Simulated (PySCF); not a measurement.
## $^{19}$F chemical shifts

[PySCF 2.14: coordinates at the GFN2-xTB level; σ from GIAO-PBE0/pcSseg-1; non-relativistic; a single conformation; no solvent model; rapidly exchanging positions averaged]

Shieldings were converted by a linear fit to measured shifts: $^{19}$F: δ = 146.13 − 0.903σ +14.6 on sp3 carbon (rms 6.0 ppm, 223 shifts, 7.0 ppm with the 5 outliers that the fit left out vs CFCl3, solution or neat liquid). Occasional misses reach two or three times the rms, and more in compound classes unlike the fitted ones.

(1) Give the $^{19}$F shifts of `F[C@]1(Cl)CC12C=CC=C2`, `C[C@H](N[SiH3])/C(C#N)=C/F`.

(2) Match the shifts -100.9, -113.5, -143.6 ppm to `CCS[C@H](C)F`, `Cc1cc(F)c([SiH3])nn1`, `C=C(F)[C@@H]1CCC[SiH2]1`.

Answers

(1) 
```
                  compound                environment  δ (ppm)
     F[C@]1(Cl)CC12C=CC=C2  fluorine on an sp3 carbon   -119.9
C[C@H](N[SiH3])/C(C#N)=C/F           vinylic fluorine   -106.8
```

(2) -100.9: C=C(F)[C@@H]1CCC[SiH2]1 (vinylic fluorine); -113.5: Cc1cc(F)c([SiH3])nn1 (aryl fluorine); -143.6: CCS[C@H](C)F (fluorine on an sp3 carbon).

Run times: 5 timed runs behind this (PBE0/pcSseg-1 NMR shielding; inputs of 15 to 19 atoms) needed 18 to 77 s of wall time each (median 32 s), on one thread of various AMD EPYC, Arm Neoverse and Intel Xeon processors. The hosts were shared with other jobs.
